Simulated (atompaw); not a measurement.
**Pseudopotential generation for plutonium: PAW (atompaw), PBE, scalar-relativistic.**

* Element: plutonium
* Generator: atompaw 4.2.0.5
* Type: PAW
* Functional: PBE
* Relativity: scalar-relativistic
* Frozen core: [Rn]
* Valence charge: 8
* Reference configuration: 5f6 6d0 7s2 7p0
* Partial waves: 7s (bound): rc 3.00 bohr; 7s channel at 0.05 Ry: rc 3.00 bohr; 7p (bound, empty): rc 3.00 bohr; 7p channel at 0.85 Ry: rc 3.00 bohr; 6d (bound, empty): rc 3.00 bohr; 6d channel at 0.5 Ry: rc 3.00 bohr; 5f (bound): rc 3.00 bohr; 5f channel at 0.35 Ry: rc 3.00 bohr
* Local potential: troulliermartins scheme with l = 4 at -0.5 Ry, radius 2.30 bohr
* Core correction: smooth core density matched at 1.80 bohr
* Augmentation charge: sinc compensation charge, radius 2.25 bohr; PAW radius 3.00 bohr; waves and projectors: custom polynom2 7 10 vanderbiltortho

Poles of the logarithmic derivatives, all-electron (AE) and pseudo (PS). s: poles at 2.4 (AE) and 1.5, 2.7 (PS) Ry. p: poles at -1.4, 4.2 (AE) and -1.5, 2.3 (PS) Ry. d: poles at 1.0 (AE) and 1.0, 4.5 (PS) Ry. f: poles at -0.0, 4.0 (AE) and -0.0 (PS) Ry. Test radius 3.01 bohr.

- Cutoffs needed: 25 Ry and 45 Ry (the cutoffs (Ry, on a coarse ladder) from which the occupation-weighted sum of valence levels, in a spherical-Bessel basis at the reference potential, stays within 10 and 1 mRy of its value at 400 Ry)
- Ghost test: ghost states, extra bound levels that the all-electron valence spectrum of the same l lacks: s at -108.8 eV, p at -23.8 eV; a true bound ghost makes a file unfit for plane-wave use (spherical-Bessel basis up to 400 Ry, 20 bohr box)
- Lowest eigenvalue of the overlap operator: 0.23 (s channel)
- Overlap eigenvalues printed by atompaw (projector basis): 0.299, 0.352, 2.01, 5.04, 4.08e+03, 8.16e+03, 4.65e+04, 5.73e+04
- Share of each valence orbital outside the PAW sphere: 7s 78 %, 7p 96 %, 6d 57 %, 5f 5 %

Timing: the atompaw run behind this took 25 s on one thread (processor not recorded).
